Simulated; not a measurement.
Reactions of C8H14, SMILES `CCC#CCCCC`.

Isolated molecules relaxed with PBE0-D4/def2-TZVP; ΔE leaves out vibrations. CCSD(T)/CBS adds triple-zeta CCSD(T) − MP2 to the extrapolated MP2 energy (def2 sets, frozen cores). This one scheme is used for every species. Double bonds are as drawn, so ΔE can hold a change between cis and trans. Functionals use def2-TZVPP. Triplets are unrestricted, without spin–orbit coupling. Elements past krypton have def2 core potentials. For I outer-core shells are correlated without core-valence functions, which leaves a few kJ/mol of doubt a bond. Each species was taken in one conformer, which may not be the lowest.

```csv
reaction,B2PLYP (kcal/mol),PBE-D4 (kcal/mol),CCSD(T)/CBS(def2) (kcal/mol)
`CCC#CCCCC` + H₂ → `C#CCC` + `CCCC`,-10.8,-7.8,-9.5
`CCC#CCCCC` → `CCC#CCCC` + `[CH2]` (triplet),101.5,105.2,104.3
`CCC#CCCCC` + H–F → `CCC#CF` + `CCCC`,27.5,26.3,31.3
`CCC#CCCCC` + `N/C(O)=C\O` → `CO/C=C(/N)O` + `CCC#CCCC`,7.5,8.4,9.3
`CCC#CCCCC` + `O=C(O)C(F)(F)F` → `CCOC(=O)C(F)(F)F` + `CCC#CCC`,4.8,5.8,6.3
`CCC#CCCCC` + CH₃NH₂ → `CCCCNC` + `C#CCC`,10.2,10.5,9.7
`CCC#CCCCC` + ethane → `CCC#CCCCCC` + CH₄,-1.6,-1.9,-2.3
`CCC#CCCCC` + H₂ → `CCC#CCC` + ethane,-16.2,-13.8,-13.4
`CCC#CCCCC` + H₂ → `CC#CCC` + propane,-16.4,-14.2,-13.7
`CCC#CCCCC` + HI → `CCCI` + `CC#CCC`,-1.1,-1.2,-1.2
```

Largest T1 diagnostic: 0.014, for `O=C(O)C(F)(F)F`.

Wall-clock times of runs on species here: PBE0-D4/def2-TZVP vibrational analysis (17 runs), 0.15 s to 3.6 min each. They ran on 2 to 4 threads of various AMD EPYC, Arm Neoverse and Intel Xeon processors (where recorded), plus one NVIDIA H100 GPU for 2 of the runs. Some shared hosts and GPUs; development build.
